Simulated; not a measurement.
The neon ion Ne4+, configuration [He] 2s2 2p2. Calculated with a radial shooting solver on a logarithmic mesh with Libxc functionals: Dirac Kohn-Sham, PW91, spin-unpolarised, spherical densities, point nucleus; open shells are shared between the two j in proportion to 2j + 1.

Radial electron density D(r) = 4 pi r^2 rho(r):

```
   r/bohr * D(r) (the largest magnitude, 11, reaches the edge; | marks zero)
  0.01397 |     *
  0.01575 |      *
  0.01761 |        *
   0.0197 |          *
  0.02204 |            *
  0.02484 |              *
  0.02779 |                 *
  0.03108 |                    *
  0.03477 |                       *
   0.0392 |                           *
  0.04384 |                               *
  0.04904 |                                   *
  0.05485 |                                        *
  0.06185 |                                            *
  0.06917 |                                               *
  0.07737 |                                                   *
  0.08654 |                                                     *
  0.09758 |                                                      *
   0.1091 |                                                      *
   0.1221 |                                                    *
   0.1365 |                                                  *
    0.154 |                                             *
   0.1722 |                                        *
   0.1926 |                                   *
   0.2154 |                             *
   0.2429 |                         *
   0.2717 |                     *
   0.3039 |                   *
   0.3399 |                   *
   0.3832 |                    *
   0.4286 |                      *
   0.4794 |                         *
   0.5363 |                          *
   0.6046 |                           *
   0.6763 |                         *
   0.7564 |                       *
   0.8461 |                   *
    0.954 |              *
    1.067 |          *
    1.193 |      *
    1.335 |   *
    1.505 | *
    1.684 |*
    1.883 *
    2.106 *
    2.375 *
    2.656 *
    2.971 *
```

D(r) has 2 maxima, at r = 0.102, 0.586 bohr, and minima at 0.327 bohr, inside which lie 2.19 electrons.

Cost: the calculation behind this took 0.06 s of wall time on one thread (processor not recorded).
